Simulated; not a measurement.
Db, configuration [Rn] 5f14 6d3 7s2 (the NIST ground configuration). Calculated with a radial shooting solver on a logarithmic mesh with Libxc functionals: scalar-relativistic Kohn-Sham, PBE, spin-polarised, spherical densities, point nucleus; open shells are filled with parallel spins first (spin-orbit coupling, left out, can overturn this in heavy ions); hard spherical wall at 20 bohr.

Radial electron density D(r) = 4 pi r^2 rho(r):

r (bohr)   D(r) (e/bohr)    spin D(r)
0.0009301          43.84  -0.00000597
0.001301           62.17  -0.00000949
0.001821           85.33   -0.0000161
0.002528           111.3   -0.0000298
0.003538           137.3   -0.0000625
0.00495            155.9    -0.000141
0.006872           159.6    -0.000316
0.009617           148.0    -0.000669
0.01346            136.4     -0.00114
0.01868            151.2    -0.000945
0.02614            194.7      0.00292
0.03629            214.7       0.0161
0.05078            182.0       0.0417
0.07106            178.6       0.0562
0.09864            212.5       0.0197
0.138              164.2      -0.0159
0.1932             146.9       0.0602
0.2681             151.8       0.0531
0.3752             75.90       0.0183
0.525              61.59        0.190
0.7289             48.60      -0.0304
1.02               25.66        0.167
1.427              12.12         1.13
1.981              4.681         1.44
2.772              2.012        0.924
3.88              0.7956        0.332
5.386             0.1764       0.0653
7.536            0.01671      0.00663
10.55          0.0005526     0.000298

D(r) has 5 maxima, at r = 0.00629, 0.0346, 0.0994, 0.236, 0.542 bohr, and minima at 0.0138, 0.0610, 0.171, 0.466 bohr, inside which lie 1.80, 10.59, 30.36, 63.08 electrons.

Time and hardware: the run behind this took 0.48 s of wall time on one thread (processor not recorded).
